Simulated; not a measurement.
The numbers below are computed, except where a source is named.
Species: Sg3+. Configuration: [Hg] 5f14 6p5 6d3 7p1 (not the ground configuration).

Level of theory: non-relativistic Kohn-Sham, TPSS, spin-unpolarised, spherical densities, point nucleus; meta-GGA in the generalised Kohn-Sham scheme; relativity is left out, which matters for an element this heavy (a radial shooting solver on a logarithmic mesh with Libxc functionals).

Energy parts (hartree):
total: -35925.5755
kinetic: 35919.4175
electron-nucleus: -85102.7595
Hartree: 13805.4199
exchange-correlation: -547.6534

Orbitals (lengths in bohr, moments of r in powers of bohr; r(90%) holds 90 % of the orbital's charge):
| orbital | occ. | eigenvalue (hartree) | <r^4> | <1/r> | r(90%) |
|---|---|---|---|---|---|
| 1s | 2 | -4957.843 | 1.849e-07 | 105.5 | 0.0253 |
| 2s | 2 | -885.8199 | 0.00002828 | 25.16 | 0.0907 |
| 2p | 6 | -860.9592 | 0.00001740 | 25.21 | 0.0804 |
| 3s | 2 | -234.7976 | 0.0008702 | 10.03 | 0.212 |
| 3p | 6 | -222.2790 | 0.0007444 | 10.01 | 0.205 |
| 3d | 10 | -198.9635 | 0.0004611 | 9.973 | 0.183 |
| 4s | 2 | -64.76249 | 0.01513 | 4.679 | 0.431 |
| 4p | 6 | -58.68696 | 0.01511 | 4.609 | 0.432 |
| 4d | 10 | -47.31193 | 0.01460 | 4.478 | 0.430 |
| 4f | 14 | -31.35015 | 0.01235 | 4.287 | 0.414 |
| 5s | 2 | -15.74207 | 0.2307 | 2.262 | 0.849 |
| 5p | 6 | -13.17247 | 0.2652 | 2.177 | 0.880 |
| 5d | 10 | -8.55564 | 0.3732 | 1.991 | 0.961 |
| 5f | 14 | -2.84846 | 1.036 | 1.601 | 1.24 |
| 6s | 2 | -3.25024 | 5.218 | 0.9824 | 1.86 |
| 6p | 5 | -2.46895 | 7.691 | 0.8914 | 2.05 |
| 6d | 3 | -1.27918 | 23.01 | 0.6851 | 2.71 |
| 7p | 1 | -0.75379 | 226.4 | 0.3694 | 4.78 |

The highest occupied level is 7p at -20.512 eV. The density falls to 0.001 e/bohr^3 at r = 4.33 bohr. Summed over all electrons, <r^2> = 62.28 bohr^2, which gives a Langevin (diamagnetic) susceptibility term of -49.3 x 10^-6 cm^3/mol.

Run time: the run behind this took 0.22 s of wall time on one thread (processor not recorded).
